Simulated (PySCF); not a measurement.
These are PySCF 2.14.0 with ωB97X-D3(BJ)/def2-TZVPD // B3LYP-D3(BJ)/def2-TZVPD values and carry that method's errors.

```python
import json, numpy as np
from pyscf import gto, dft
from fastk import lowrank_exchange
atoms = """
Ge    -0.000000    -0.000000    -0.000000
H     -0.901651    -0.553076    -1.113030
H      0.287506     1.484919    -0.264685
H      1.321809    -0.781007     0.023403
H     -0.707663    -0.150835     1.354312
"""
def scf(charge, spin, dm0=None):
    mol = gto.M(atom=atoms, basis='def2-tzvpd', ecp={}, charge=charge, spin=spin, verbose=4, max_memory=5040)
    mf = dft.KS(mol, xc='wb97x-d3bj').density_fit(auxbasis="def2-universal-jkfit")
    mf.grids.level = 3
    mf.conv_tol = 1e-8
    mf.max_cycle = 60
    mf.kernel(dm0)
    if not mf.converged:
        mf = mf.newton().run(mf.mo_coeff, mf.mo_occ).undo_soscf()
    return mf
mf = scf(0, 0)
lowrank_exchange(mf)  # same exchange matrices as the stock routine, built faster for response steps
e, occ = np.ravel(mf.mo_energy), np.ravel(mf.mo_occ)
ev = 27.211386245988
occupied, empty = np.sort(e[occ > 0]) * ev, np.sort(e[occ == 0]) * ev
print("highest occupied levels (eV):", np.round(occupied[-6:], 3))
print("lowest empty levels (eV):", np.round(empty[:6], 3))
res = dict(converged=bool(mf.converged), energy=mf.e_tot, dispersion=float(mf.get_dispersion()) if mf.do_disp() else 0.0, nlc=bool(mf.do_nlc()), nao=mf.mol.nao, cycles=mf.cycles,
           occupied=occupied[-8:].tolist(), empty=empty[:8].tolist(), dipole=mf.dip_moment().tolist(), s2=float(mf.spin_square()[0]),
           mulliken=mf.mulliken_pop(verbose=3)[1].tolist(), meta_lowdin=mf.mulliken_meta(verbose=3)[1].tolist())
mf.grids = dft.gen_grid.Grids(mf.mol).set(level=1).build()  # coarser grid for the response steps
res["stable_to_uks"] = bool(mf.stability(internal=False, external=True, return_status=True)[3])
json.dump(res, open("result.json", "w"))
```

Output (fastk is a local helper that only speeds up exchange builds; the second block of atomic charges is the meta-Löwdin one):

```
nuclear repulsion = 45.3792783080524
number of shells = 38
number of NR pGTOs = 150
number of NR cGTOs = 90
basis = def2-tzvpd
ecp = {}

******** <class 'pyscf.df.df_jk.DFRKS'> ********
method = DFRKS
initial guess = minao
damping factor = 0
level_shift factor = 0
DIIS = <class 'pyscf.scf.diis.CDIIS'>
diis_start_cycle = 1
diis_space = 8
diis_damp = 0
SCF conv_tol = 1e-08
SCF conv_tol_grad = None
SCF max_cycles = 60
direct_scf = False
XC library pyscf.dft.libxc version 7.1.2
    S. Lehtola, C. Steigemann, M. J. T. Oliveira, and M. A. L. Marques,  SoftwareX 7, 1–5 (2018)
XC functionals = wb97x-d3bj
    N. Mardirossian and M. Head-Gordon,  Phys. Chem. Chem. Phys. 16, 9904–9924 (2014)
radial grids:
    Treutler-Ahlrichs [JCP 102, 346 (1995); DOI:10.1063/1.469408] (M4) radial grids

becke partition: Becke, JCP 88, 2547 (1988); DOI:10.1063/1.454033
grids dens level: 3
symmetrized grids: False
small_rho_cutoff = 0
Initial guess from minao.
tot grids = 59872
******** <class 'pyscf.df.df.DF'> ********
auxbasis = def2-universal-jkfit
Create RSH-DF object <pyscf.df.df.DF object at 0xb331b9ce990> for omega=0.3
******** <class 'pyscf.df.df.DF'> ********
auxbasis = auxmol.basis = def2-universal-jkfit
Calc dispersion correction with DFTD3.
Parameters: xc=wb97x, version=d3bj, atm=False
init E= -2078.45052289231
  HOMO = -0.390593817393957  LUMO = 0.0403368391611236  gap/eV = 11.72622
cycle= 1 E= -2079.32608173416  delta_E= -0.876  |g|= 0.586  |ddm|= 1.76
  HOMO = -0.467101740228858  LUMO = 0.0531398682695192  gap/eV = 14.15650
cycle= 2 E= -2079.32958907343  delta_E= -0.00351  |g|= 0.598  |ddm|= 0.586
  HOMO = -0.451440275638299  LUMO = 0.0598061273763904  gap/eV = 13.91172
cycle= 3 E= -2079.35223597756  delta_E= -0.0226  |g|= 0.012  |ddm|= 0.299
  HOMO = -0.447048552102852  LUMO = 0.0618794743078919  gap/eV = 13.84864
cycle= 4 E= -2079.35232581803  delta_E= -8.98e-05  |g|= 0.00446  |ddm|= 0.0331
  HOMO = -0.447849877596971  LUMO = 0.0617115835434339  gap/eV = 13.86587
cycle= 5 E= -2079.35233065722  delta_E= -4.84e-06  |g|= 0.000599  |ddm|= 0.00926
  HOMO = -0.447863265414789  LUMO = 0.0617146403644249  gap/eV = 13.86632
cycle= 6 E= -2079.35233080399  delta_E= -1.47e-07  |g|= 7.59e-05  |ddm|= 0.00191
  HOMO = -0.447865975503205  LUMO = 0.0617123076718524  gap/eV = 13.86633
cycle= 7 E= -2079.35233080957  delta_E= -5.59e-09  |g|= 8.25e-06  |ddm|= 0.00027
  HOMO = -0.447866163970827  LUMO = 0.0617116913703644  gap/eV = 13.86632
Extra cycle  E= -2079.35233080964  delta_E= -6.64e-11  |g|= 2.66e-06  |ddm|= 4.01e-05
converged SCF energy = -2079.35233080964
highest occupied levels (eV): [-35.91  -35.91  -18.747 -12.187 -12.187 -12.187]
lowest empty levels (eV): [1.679 2.771 2.771 2.771 3.641 3.641]
Calc dispersion correction with DFTD3.
Parameters: xc=wb97x, version=d3bj, atm=False
Dipole moment(X, Y, Z, Debye): -0.00000, -0.00000,  0.00000
 ** Mulliken atomic charges  **
charge of    0Ge =     -0.15936
charge of    1H =      0.03984
charge of    2H =      0.03984
charge of    3H =      0.03984
charge of    4H =      0.03984
 ** Mulliken atomic charges  **
charge of    0Ge =      0.26694
charge of    1H =     -0.06674
charge of    2H =     -0.06674
charge of    3H =     -0.06674
charge of    4H =     -0.06674
tot grids = 17304
rhf_real2complex: lowest eigs of H = [0.3257876  0.32580271 0.32583133]
<class 'pyscf.df.df_jk.DFRKS'> wavefunction is stable in the real -> complex stability analysis
rhf_external: lowest eigs of H = [0.27310459 0.2731073  0.27321316]
<class 'pyscf.df.df_jk.DFRKS'> wavefunction is stable in the RHF/RKS -> UHF/UKS stability analysis
```

Cost: roughly 5 core-seconds.
